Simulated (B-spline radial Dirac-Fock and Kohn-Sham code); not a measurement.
# Relativistic shifts of the levels of Ra⁹⁺

System: Ra⁹⁺, configuration [Xe] 4f14 5d10 6s1.

Both columns are ΔSCF binding energies of the configuration average from a radial B-spline solver: non-relativistic Hartree-Fock with a point nucleus, and Dirac-Fock with a finite nucleus and the Coulomb interaction alone, averaged over the two j levels with weights 2j+1.

```
shell  Hartree-Fock (eV)  Dirac-Fock (eV)  shift (eV)  shift (%)
   1s            92248.5         104668.7   +12420.13     +13.46
   2s            16054.7          19451.7    +3397.03     +21.16
   2p            15484.9          16647.3    +1162.44      +7.51
   3s             4107.9           4974.5     +866.60     +21.10
   3p             3832.7           4163.7     +331.01      +8.64
   3d             3324.3           3297.5      -26.75      -0.80
   4s             1115.7           1345.8     +230.01     +20.61
   4p              990.1           1073.4      +83.29      +8.41
   4d              758.2            748.4       -9.85      -1.30
   4f              437.4            408.4      -29.02      -6.63
   5p              280.2            296.2      +16.08      +5.74
   5d              194.1            190.2       -3.91      -2.01
   6s              126.6            140.0      +13.42     +10.60
```

Relativity binds 1s, 2s, 2p, 3s, 3p, 4s, 4p, 5p, 6s more strongly, among those listed most of all 2s in relative terms, and 3d, 4d, 4f, 5d more weakly, because the contracted s and p shells screen the nucleus better.

Values without a named source are computed, but for edge energies of neutral atoms, which are taken from tables.
